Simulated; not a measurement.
All-electron atom: Si IV in [He] 2p6 3s1 3p2 (not the ground configuration).

All-electron calculation, non-relativistic Kohn-Sham, LDA (Slater exchange, Perdew-Wang correlation), spin-unpolarised, spherical densities, point nucleus. Program: a radial shooting solver on a logarithmic mesh with Libxc functionals.

Energy parts (Ry):
part                       energy
total                  -548.84515
kinetic                 547.66383
electron-nucleus      -1262.99386
Hartree                 200.38801
exchange-correlation    -33.90314

Orbitals (lengths in bohr, moments of r in powers of bohr; <r^-3> diverges for s and p1/2; r(90%) holds 90 % of the orbital's charge):
orbital,occ.,eigenvalue (Ry),<r^4>,<r>,r(90%),<r^-3>
1s,2,-137.2265,0.0007302,0.1118,0.200,-
2s,0,-15.58695,0.2220,0.5454,0.851,-
2p,6,-12.60084,0.2018,0.4998,0.827,54.11
3s,1,-3.57125,14.44,1.639,2.42,-
3p,2,-2.86757,19.84,1.747,2.62,7.047
3d,0,-1.90559,32.87,1.908,2.99,0.5694

The highest occupied level is 3p at -39.015 eV. The configuration is held as typed, so some empty levels lie below it. The density falls to 0.001 e/bohr^3 at r = 3.29 bohr. Virial ratio -V/T = 2.00216. The electron density at the nucleus is 1644 e/bohr^3.

Timing: the run behind this needed 0.07 s (wall time) on one thread (processor not recorded).
